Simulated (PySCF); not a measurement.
Simulated C 1s region for `C=CC[SiH2]F`, binding energy against the vacuum level.

Every computed line was given a Gaussian of 0.8 eV full width at half maximum and an area set by the number of equivalent atoms; the highest printed point is 100. Computed with delta-SCF UKS SCAN, pcX-2 on the ionised atom, pcseg-1 elsewhere, spin-free X2C (PySCF).

(binding energy (eV), intensity): (289.1, 0), (289.2, 0), (289.3, 1), (289.4, 2), (289.5, 3), (289.6, 7), (289.7, 12), (289.8, 19), (289.9, 28), (290.0, 39), (290.1, 51), (290.2, 64), (290.3, 75), (290.4, 86), (290.5, 93), (290.6, 99), (290.7, 100), (290.8, 97), (290.9, 90), (291.0, 78), (291.1, 64), (291.2, 49), (291.3, 35), (291.4, 23), (291.5, 14), (291.6, 8), (291.7, 4), (291.8, 2), (291.9, 1), (292.0, 0), (292.1, 0)

Count the maxima, the lines and the sites behind this envelope.

The curve has 1 maximum (at 290.7 eV). Under it lie 3 lines from 3 inequivalent carbon sites. At this width some lines have no maximum of their own.

Decompose the envelope and assign each component. Numbering: `[CH2:1]=[CH:2][CH2:3][SiH2:4][F:5]`.

| position (eV) | relative area | line | atoms | environment |
| --- | --- | --- | --- | --- |
| 290.27 | 1 | C 1s | C1 | terminal =CH2 carbon |
| 290.69 | 1 | C 1s | C3 | sp3 carbon bound to silicon |
| 290.94 | 1 | C 1s | C2 | alkene CH carbon |

What are the centre and the root-mean-square width of the whole band?

The area-weighted mean of the lines is 290.63 eV. Their own spread about it is 0.28 eV (rms) and each Gaussian has σ = 0.8/2.355 = 0.34 eV; the variances add, which gives 0.44 eV.

Lowest listed C 1s: C1, bonded to C (double bond) and 2 H. Highest, 0.67 eV above it: C2, bonded to C (double bond), C and H. The widest gap between neighbouring values is 0.42 eV, between 290.27 and 290.69 eV.

Shake-up satellites, vibrational structure and lifetime widths aren't simulated. One conformer (not necessarily the lowest) at the PBE0-D3(BJ)/def2-SVP geometry, without solvent, vibrations or thermal averaging.

On one thread, Arm Neoverse V1, shared host, this took 46 s wall.

Conformer computed: `[CH2:1]=[CH:2][CH2:3][SiH2:4][F:5]`: C1–C2–C3–Si4 -97°, C2–C3–Si4–F5 -173°.
